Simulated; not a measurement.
Isolated molecules relaxed with PBE0-D4/def2-TZVP; ΔE leaves out vibrations. CBS: MP2 limit from def2 TZ/QZ plus the TZ coupled-cluster correction, frozen cores. This one scheme is used for every species. DFT in def2-TZVPP. B3LYP here is the variant with VWN-RPA as its local correlation; programs differ in this. Each species was taken in one conformer, which may not be the lowest.

`CC(=S)[SiH](F)Cl` + `O[SiH2]O` → `CC(=S)O[SiH2]O` + `F[SiH2]Cl`  (substitution at a C–Si bond)

| level | ΔE (kJ/mol) | difference from CCSD(T)/CBS |
| --- | --- | --- |
| r2SCAN-D4 | 29.1 | -13.5 |
| PBE0-D4 | 32.9 | -9.7 |
| B3LYP-D4 | 31.3 | -11.3 |
| ωB97X-V | 28.8 | -13.8 |
| ωB97M-V | 35.0 | -7.6 |
| B2PLYP | 34.1 | -8.5 |
| r2SCAN | 29.1 | -13.5 |
| HF/def2-TZVPP | 23.0 | -19.6 |
| MP2/def2-TZVPP | 43.4 | 0.8 |
| SCS-MP2/def2-TZVPP | 40.1 | -2.5 |
| CCSD/def2-TZVPP | 38.7 | -3.9 |
| CCSD(T)/def2-TZVPP | 39.0 | -3.6 |
| HF/def2-QZVPP | 22.4 | -20.2 |
| MP2/def2-QZVPP | 45.3 | 2.7 |
| SCS-MP2/def2-QZVPP | 42.1 | -0.5 |
| CCSD/CBS(def2) | 42.3 | -0.3 |
| CCSD(T)/CBS | 42.6 | 0 |

Largest T1 diagnostic among the species: 0.015.

In def2-TZVPP, CCSD(T) changes the Hartree–Fock value by +16.0 kJ/mol (the triples alone add +0.4 kJ/mol) and MP2 changes it by +20.4 kJ/mol.

CCSD(T)/CBS has its own doubt, a few kJ/mol and more with outer-core shells, so smaller differences from it don't rank the levels.

Wall-clock times of runs on species here (5 to 12 atoms): PBE0-D4/def2-TZVPP single point (4 runs), 0.9 to 14 s each on 2 to 4 threads, plus one NVIDIA H100 GPU for one of the runs; PBE0-D4/def2-TZVP vibrational analysis (3 runs), 21 s to 8 min each on 2 to 4 threads. They ran on AMD EPYC 7R13 or Arm Neoverse V1 (where recorded). Some hosts and some GPUs were shared, so the times are rough. The program was a development build.
